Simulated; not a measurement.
Breaking the H–H spacing in H6 ring (multiplicity 1 held). Energies count from the point at 0.900 Å.
Geometry at that point (charge 0, multiplicity 1):
```xyz
6

H      0.90000     0.00000     0.00000
H      0.45000     0.77942     0.00000
H     -0.45000     0.77942     0.00000
H     -0.90000     0.00000     0.00000
H     -0.45000    -0.77942     0.00000
H      0.45000    -0.77942     0.00000
```

R- and RO- levels are restricted; in cc, def2 and unpolarised 6-31G sets they are followed outwards from rest. U- levels take the lowest unrestricted solution at each point, which mixes spins at long bonds. Levels need not reach the same state.

Run with an electronic-structure code.

**Question.** One of these levels gives -3.062 eV for the energy at R = 3.600 Å. Name it.
A) R-CCSD/cc-pVTZ
B) U-SCS-MP2/cc-pVTZ
C) R-CCSDT/cc-pVTZ
D) R-PBE/cc-pVTZ

**Answer.** C, R-CCSDT/cc-pVTZ. The others give 16.643 (R-PBE/cc-pVTZ), 10.436 (U-SCS-MP2/cc-pVTZ), -3.561 (R-CCSD/cc-pVTZ). The negative R-CCSD and R-CCSDT values are a failure of restricted coupled cluster, whose curve turns over at long bonds, and not the true energy of the stretched ring, which lies well above the point at 0.900 Å.

Doubts at one or more of the structures used: a restricted determinant that unrestricted orbitals would lower (R-PBE/cc-pVTZ, R-CCSD/cc-pVTZ, R-CCSDT/cc-pVTZ); a spin-contaminated determinant (U-SCS-MP2/cc-pVTZ); other coupled-cluster roots lie near (R-CCSD/cc-pVTZ, R-CCSDT/cc-pVTZ); T1 above 0.05 (R-CCSD/cc-pVTZ, R-CCSDT/cc-pVTZ).
